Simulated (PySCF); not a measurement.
ClCrO₂ (SMILES [O]=[Cr](=[O])[Cl]), doublet, at a GFN2-xTB geometry (such geometries of metal compounds can be far from the true shape) (the multiplicity is a formal guess); PBE/def2-SVP, IEF-PCM(n-hexane) in PySCF.

PySCF was given this input:
```python
from pyscf import gto, scf, dft, solvent

mol = gto.Mole()
mol.atom = '''
    Cr    0.20172473   -0.25750205    0.20399745
    O     1.63746853   -0.59254267   -0.23931680
    O    -0.45906317   -0.91169431    1.43099861
    Cl   -0.83933155    1.07140853   -0.84878784
'''
mol.basis = 'def2-svp'
mol.spin = 1
mol.verbose = 4
mol.build()

mf = dft.UKS(mol)
mf.xc = 'pbe'
mf = mf.PCM()
mf.with_solvent.method = 'IEF-PCM'
mf.with_solvent.eps = 1.8819
mf.kernel()
mf.analyze()
```

It wrote (shortened):

```
PySCF version 2.14.0

[INPUT] verbose = 4
[INPUT] num. atoms = 4
[INPUT] num. electrons = 57
[INPUT] charge = 0
[INPUT] spin (= nelec alpha-beta = 2S) = 1
[INPUT] symmetry False subgroup None
[INPUT] Mole.unit = angstrom
[INPUT] Symbol           X                Y                Z      unit          X                Y                Z       unit  Magmom
[...]
nuclear repulsion = 300.321169398462
number of shells = 31
number of NR pGTOs = 157
number of NR cGTOs = 77
basis = def2-svp
ecp = {}

******** <class 'pyscf.solvent._attach_solvent.PCMUKS'> ********
method = PCMUKS
initial guess = minao
damping factor = 0
level_shift factor = 0
DIIS = <class 'pyscf.scf.diis.CDIIS'>
diis_start_cycle = 1
diis_space = 8
diis_damp = 0
SCF conv_tol = 1e-09
SCF conv_tol_grad = None
SCF max_cycles = 50
direct_scf = True
direct_scf_tol = 1e-13
number electrons alpha = 29  beta = 28
XC library pyscf.dft.libxc version 7.1.2
    S. Lehtola, C. Steigemann, M. J. T. Oliveira, and M. A. L. Marques,  SoftwareX 7, 1–5 (2018)
XC functionals = pbe
    J. P. Perdew, K. Burke, and M. Ernzerhof,  Phys. Rev. Lett. 77, 3865 (1996)
    J. P. Perdew, K. Burke, and M. Ernzerhof,  Phys. Rev. Lett. 78, 1396 (1997)
    J. P. Perdew, K. Burke, and M. Ernzerhof,  Phys. Rev. Lett. 77, 3865 (1996)
    J. P. Perdew, K. Burke, and M. Ernzerhof,  Phys. Rev. Lett. 78, 1396 (1997)
radial grids:
    Treutler-Ahlrichs [JCP 102, 346 (1995); DOI:10.1063/1.469408] (M4) radial grids

becke partition: Becke, JCP 88, 2547 (1988); DOI:10.1063/1.454033
pruning grids: <function nwchem_prune>
grids dens level: 3
symmetrized grids: False
atomic radii adjust function: <function treutler_atomic_radii_adjust>
small_rho_cutoff = 0
******** <class 'pyscf.solvent.pcm.PCM'> (In testing) ********

WARN: PCM is an experimental feature. It is still in testing.
Features and APIs may be changed in the future.

lebedev_order = 29 (302 grids per sphere)
eps = 1.8819
frozen = False
Set gradient conv threshold to 3.16228e-05
tot grids = 67952
PCM E_diel = -0.000500016302373132
Solvent Energy = -0.000500016302373132
init E= -1654.50225798402

PCM E_diel = -0.0214994111166566
Solvent Energy = -0.0214994111166566
cycle= 1 E= -1653.85922919373  delta_E= 0.643  |g|= 0.882  |ddm|= 2.38
PCM E_diel = -0.0182520261605456
Solvent Energy = -0.0182520261605456
cycle= 2 E= -1652.58135719567  delta_E= 1.28  |g|= 1.71  |ddm|= 2.65
PCM E_diel = -0.0294280701434323
Solvent Energy = -0.0294280701434323
cycle= 3 E= -1652.0657652607  delta_E= 0.516  |g|= 2.66  |ddm|= 2.55
PCM E_diel = -0.000807588913266498
Solvent Energy = -0.000807588913266498
cycle= 4 E= -1654.23157556506  delta_E= -2.17  |g|= 0.116  |ddm|=  1.1
PCM E_diel = -0.00213702383624543
Solvent Energy = -0.00213702383624543
cycle= 5 E= -1654.23434577515  delta_E= -0.00277  |g|= 0.0888  |ddm|= 0.211
PCM E_diel = -0.00135818996764316
Solvent Energy = -0.00135818996764316
cycle= 6 E= -1654.23884144665  delta_E= -0.0045  |g|= 0.0139  |ddm|= 0.0915
PCM E_diel = -0.00127856669071604
Solvent Energy = -0.00127856669071604
cycle= 7 E= -1654.23891691313  delta_E= -7.55e-05  |g|= 0.008  |ddm|= 0.0148
PCM E_diel = -0.00128554874997206
Solvent Energy = -0.00128554874997206
cycle= 8 E= -1654.23893861894  delta_E= -2.17e-05  |g|= 0.00577  |ddm|= 0.00923
PCM E_diel = -0.00128674679734884
Solvent Energy = -0.00128674679734884
cycle= 9 E= -1654.23895176966  delta_E= -1.32e-05  |g|= 0.00246  |ddm|= 0.00511
PCM E_diel = -0.00128992062793391
Solvent Energy = -0.00128992062793391
cycle= 10 E= -1654.238957805  delta_E= -6.04e-06  |g|= 0.000485  |ddm|= 0.00437
PCM E_diel = -0.0012897954041655
Solvent Energy = -0.0012897954041655
cycle= 11 E= -1654.23895884491  delta_E= -1.04e-06  |g|= 0.000182  |ddm|= 0.00339
PCM E_diel = -0.00129036980654808
Solvent Energy = -0.00129036980654808
cycle= 12 E= -1654.2389588584  delta_E= -1.35e-08  |g|= 3.9e-05  |ddm|= 0.000198
PCM E_diel = -0.00129010278382628
Solvent Energy = -0.00129010278382628
[...]
converged SCF energy = -1654.23895885852  <S^2> = 0.76109224  2S+1 = 2.0110616
Total Energy =                       -1654.238958858520164
[...]
One-electron Energy =                -2874.558915940409406
Two-electron Energy =                  920.000077981854815
Two-electron Coulomb Energy =         1013.361054489498883
DFT Exchange-Correlation Energy =      -93.360976507644097
**** MO energy ****
                             alpha | beta                alpha | beta
[...]
To work with the spin densities directly, `use mulliken_meta_spin()` only printing them here.

 ** Mulliken spin pop alpha/beta on meta-lowdin orthogonal AOs **
 ** Mulliken Spin Density (per AO)  **
spin_pop of  0 Cr 1s        0.00000
spin_pop of  0 Cr 2s        0.00000
spin_pop of  0 Cr 3s       -0.00003
spin_pop of  0 Cr 4s        0.12210
spin_pop of  0 Cr 5s        0.00403
spin_pop of  0 Cr 2px      -0.00000
spin_pop of  0 Cr 2py      -0.00000
spin_pop of  0 Cr 2pz      -0.00000
spin_pop of  0 Cr 3px       0.00001
spin_pop of  0 Cr 3py       0.00003
spin_pop of  0 Cr 3pz       0.00002
spin_pop of  0 Cr 4px       0.00099
spin_pop of  0 Cr 4py       0.00343
spin_pop of  0 Cr 4pz       0.00221
spin_pop of  0 Cr 3dxy      0.22973
spin_pop of  0 Cr 3dyz      0.45426
spin_pop of  0 Cr 3dz^2     0.04927
spin_pop of  0 Cr 3dxz      0.07129
spin_pop of  0 Cr 3dx2-y2    0.10159
spin_pop of  0 Cr 4dxy      0.00050
spin_pop of  0 Cr 4dyz      0.00076
spin_pop of  0 Cr 4dz^2     0.00016
spin_pop of  0 Cr 4dxz      0.00054
spin_pop of  0 Cr 4dx2-y2    0.00033
spin_pop of  0 Cr 4f-3     -0.00000
spin_pop of  0 Cr 4f-2     -0.00001
spin_pop of  0 Cr 4f-1     -0.00001
spin_pop of  0 Cr 4f+0     -0.00001
spin_pop of  0 Cr 4f+1     -0.00000
spin_pop of  0 Cr 4f+2     -0.00001
spin_pop of  0 Cr 4f+3     -0.00001
spin_pop of  1 O 1s        0.00000
spin_pop of  1 O 2s        0.00050
spin_pop of  1 O 3s        0.00026
spin_pop of  1 O 2px       0.01856
spin_pop of  1 O 2py      -0.03281
spin_pop of  1 O 2pz      -0.00191
spin_pop of  1 O 3px       0.00128
spin_pop of  1 O 3py       0.00016
spin_pop of  1 O 3pz       0.00047
spin_pop of  1 O 3dxy     -0.00000
spin_pop of  1 O 3dyz      0.00000
spin_pop of  1 O 3dz^2    -0.00001
spin_pop of  1 O 3dxz     -0.00003
spin_pop of  1 O 3dx2-y2   -0.00002
spin_pop of  2 O 1s        0.00000
spin_pop of  2 O 2s        0.00050
spin_pop of  2 O 3s        0.00026
spin_pop of  2 O 2px       0.01974
spin_pop of  2 O 2py      -0.03304
spin_pop of  2 O 2pz      -0.00286
spin_pop of  2 O 3px       0.00070
spin_pop of  2 O 3py       0.00027
spin_pop of  2 O 3pz       0.00093
spin_pop of  2 O 3dxy      0.00000
spin_pop of  2 O 3dyz     -0.00001
spin_pop of  2 O 3dz^2    -0.00000
spin_pop of  2 O 3dxz     -0.00003
spin_pop of  2 O 3dx2-y2   -0.00002
spin_pop of  3 Cl 1s        0.00000
spin_pop of  3 Cl 2s        0.00000
spin_pop of  3 Cl 3s        0.00033
spin_pop of  3 Cl 4s        0.00014
spin_pop of  3 Cl 2px      -0.00000
spin_pop of  3 Cl 2py      -0.00000
spin_pop of  3 Cl 2pz      -0.00000
spin_pop of  3 Cl 3px      -0.00127
spin_pop of  3 Cl 3py      -0.00821
spin_pop of  3 Cl 3pz      -0.00616
spin_pop of  3 Cl 4px       0.00018
spin_pop of  3 Cl 4py       0.00030
spin_pop of  3 Cl 4pz       0.00019
spin_pop of  3 Cl 3dxy      0.00011
spin_pop of  3 Cl 3dyz      0.00018
spin_pop of  3 Cl 3dz^2     0.00004
spin_pop of  3 Cl 3dxz      0.00003
spin_pop of  3 Cl 3dx2-y2    0.00007
 ** Mulliken Spin Density (per atom)  **
spin density of  0 Cr =      1.04120
spin density of  1 O =     -0.01355
spin density of  2 O =     -0.01356
spin density of  3 Cl =     -0.01408
 ** Mulliken pop alpha/beta on meta-lowdin orthogonal AOs **
 ** Mulliken pop       alpha | beta **
In total            29.00000 | 28.00000
 ** Mulliken atomic charges   ( Nelec_alpha | Nelec_beta ) **
charge of  0Cr =      0.96170  (    12.03975     10.99855 )
charge of  1O =     -0.36364  (     4.17505      4.18860 )
charge of  2O =     -0.36363  (     4.17504      4.18860 )
charge of  3Cl =     -0.23442  (     8.61017      8.62425 )
Dipole moment(X, Y, Z, Debye): -0.67250,  0.85816, -0.67995
```
